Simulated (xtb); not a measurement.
Intended: C$_{2}$H$_{6}$N (SMILES C[N-]C), charge -1, singlet, at a GFN2-xTB geometry, atoms displaced at random by about 0.06 Å a coordinate, GFN2-xTB (xtb).

Here is a job for xtb.
```
$ xtb mol.xyz --gfn 2 --chrg -1 --uhf 0 --hess --json

# file mol.xyz
9

C     -0.12588080    -0.11045711     1.11029575
N      0.11744062     0.59808406    -0.02472584
C      0.04421780    -0.04051243    -1.07553150
H      0.69964707    -1.01879824     1.18146535
H      0.18759278     0.39140707     2.01550883
H     -0.93326567    -0.89533345     1.16053746
H      0.88789889    -1.05102981    -1.30024706
H     -0.02927087     0.49168475    -2.09276673
H     -1.04863163    -0.77781065    -1.26556661
```

What the program printed (banner, timings and long lists left out):

```
   ID    Z sym.   atoms
    1    6 C      1, 3
    2    7 N      2
    3    1 H      4-9

           -------------------------------------------------
          |                Calculation Setup                |
           -------------------------------------------------

           -------------------------------------------------
          |                 G F N 2 - x T B                 |
           -------------------------------------------------

          ...................................................
          :                      SETUP                      :
          :.................................................:
          :  # basis functions                  18          :
          :  # atomic orbitals                  18          :
          :  # shells                           12          :
          :  # electrons                        20          :
          :  max. iterations                   250          :
          :  Hamiltonian                  GFN2-xTB          :
          :  restarted?                      false          :
          :  GBSA solvation                  false          :
          :  PC potential                    false          :
          :  electronic temp.          300.0000000     K    :
          :  accuracy                    1.0000000          :
          :  -> integral cutoff          0.2500000E+02      :
          :  -> integral neglect         0.1000000E-07      :
          :  -> SCF convergence          0.1000000E-05 Eh   :
          :  -> wf. convergence          0.1000000E-03 e    :
          :  Broyden damping             0.4000000          :
          :  net charge                         -1          :
          :  unpaired electrons                  0          :
          ...................................................

 iter      E             dE          RMSdq      gap      omega  full diag
   1    -10.3529386 -0.103529E+02  0.472E+00    7.15       0.0  T
   2    -10.4518345 -0.988959E-01  0.161E+00    6.79       1.0  T
   3    -10.4535020 -0.166750E-02  0.978E-01    7.02       1.0  T
   4    -10.4535303 -0.282883E-04  0.139E-01    7.00       1.0  T
   5    -10.4536300 -0.996769E-04  0.431E-02    7.04       1.0  T
   6    -10.4536308 -0.808967E-06  0.183E-02    7.04       1.8  T
   7    -10.4536309 -0.154990E-06  0.248E-03    7.04      13.5  T
   8    -10.4536309 -0.169666E-08  0.350E-04    7.04      95.2  T
   9    -10.4536309 -0.315714E-09  0.130E-04    7.04     257.0  T

[...]
         :: total energy             -10.323572265244 Eh    ::
[...]
   ------------------------------------------------------------------------
   ------------------------------------------------------------------------

   temp. (K)  partition function   enthalpy   heat capacity  entropy
                                   cal/mol     cal/K/mol   cal/K/mol   J/K/mol
 298.15  VIB   1.63                  646.289      6.156      3.141
         ROT  0.133E+05              888.752      2.981     21.857
         INT  0.218E+05             1535.042      9.137     24.998
         TR   0.283E+27             1481.254      4.968     37.259
         TOT                        3016.2956    14.1052    62.2574   260.4849

       T/K    H(0)-H(T)+PV         H(T)/Eh          T*S/Eh         G(T)/Eh
   ------------------------------------------------------------------------
    298.15    0.480677E-02    0.669185E-01    0.295805E-01    0.373380E-01
   ------------------------------------------------------------------------

         :::::::::::::::::::::::::::::::::::::::::::::::::::::
         ::                  THERMODYNAMIC                  ::
         :::::::::::::::::::::::::::::::::::::::::::::::::::::
         :: total free energy         -10.286234225266 Eh   ::
         ::.................................................::
         :: total energy              -10.323572265269 Eh   ::
         :: zero point energy           0.062111759362 Eh   ::
         :: G(RRHO) w/o ZPVE           -0.024773719358 Eh   ::
         :: G(RRHO) contrib.            0.037338040003 Eh   ::
         :::::::::::::::::::::::::::::::::::::::::::::::::::::
imag cut-off (cm-1) :    5.00
 found            2  significant imaginary frequencies
 writing imag mode distorted coords to xtbhess.xyz
 for further optimization.

           -------------------------------------------------
          | TOTAL ENERGY              -10.323572265269 Eh   |
          | TOTAL ENTHALPY            -10.256653732826 Eh   |
          | TOTAL FREE ENERGY         -10.286234225266 Eh   |
          | GRADIENT NORM               0.211406238450 Eh/α |
          | HOMO-LUMO GAP               7.036991605640 eV   |
           -------------------------------------------------
########################################################################
[WARNING] Runtime exception occurred
-1- hessian_numhess: Hessian on incompletely optimized geometry!
########################################################################

normal termination of xtb
```

Why isn't this the intended calculation, and what should change?

--hess was run on a geometry that wasn't optimised. The run ends without an error, but with the wrong result: -10.32357 Eh against -10.36865 Eh for the correct input (28.28 kcal/mol). Signs: gap 7.04 eV in place of 9.53 eV; gradient norm 0.211 Eh/bohr in place of 0.001 Eh/bohr. Mend: use --ohess.
```diff
-$ xtb mol.xyz --gfn 2 --chrg -1 --uhf 0 --hess --json
+$ xtb mol.xyz --gfn 2 --chrg -1 --uhf 0 --ohess --json
```
